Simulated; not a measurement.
Basis sets compared for NbSe(SMe)3 (C₃H₉NbS₃Se). The state is a singlet with charge 0. Geometry PBE-D4/def2-SVP. The program on 4 threads of Intel Xeon on a shared host; times are rough, and most runs start from earlier orbitals.

```xyz
17

Nb    0.176   -0.285    0.172
Se   -0.920    1.417   -0.920
S     1.070   -1.801   -1.388
C     1.588   -0.831   -2.866
H     0.699   -0.387   -3.353
H     2.090   -1.535   -3.557
H     2.295   -0.032   -2.577
S    -1.318   -1.425    1.585
C    -2.974   -1.409    0.779
H    -3.347   -0.369    0.711
H    -3.650   -2.016    1.411
H    -2.917   -1.852   -0.233
S     1.933    0.595    1.465
C     1.391    2.239    2.095
H     1.245    2.935    1.247
H     2.191    2.612    2.762
H     0.449    2.144    2.666
```

In the def2 sets Nb takes a core potential; there is no spin–orbit coupling.

Binding counts from free atoms (Nb sextet, Se triplet, S triplet, C triplet, H doublet) in the same basis, without a counterpoise term.

| level | functions | energy (Eh) | HOMO (eV) | LUMO (eV) | binding per atom (eV) | wall time |
| --- | --- | --- | --- | --- | --- | --- |
| PBE-D4/def2-SVP | 204 | -3771.2783 | -5.93 | -3.24 | 3.97 | 6.5 s |
| PBE0-D4/def2-SVP | 204 | -3771.4222 | -7.08 | -2.66 | 3.86 | 12 s |

Task: Estimate the rows for PBE-D4/def2-TZVP, PBE0-D4/def2-TZVP (with forces).

Result: 
```json
{"level": "PBE-D4/def2-TZVP", "functions": "346", "energy (Eh)": "-3772.1347", "HOMO (eV)": "-5.98", "LUMO (eV)": "-3.32", "binding per atom (eV)": "3.96", "wall time": "9.1 s"}
{"level": "PBE0-D4/def2-TZVP (with forces)", "functions": "346", "energy (Eh)": "-3772.2716", "HOMO (eV)": "-7.08", "LUMO (eV)": "-2.68", "binding per atom (eV)": "3.84", "wall time": "38 s"}
```
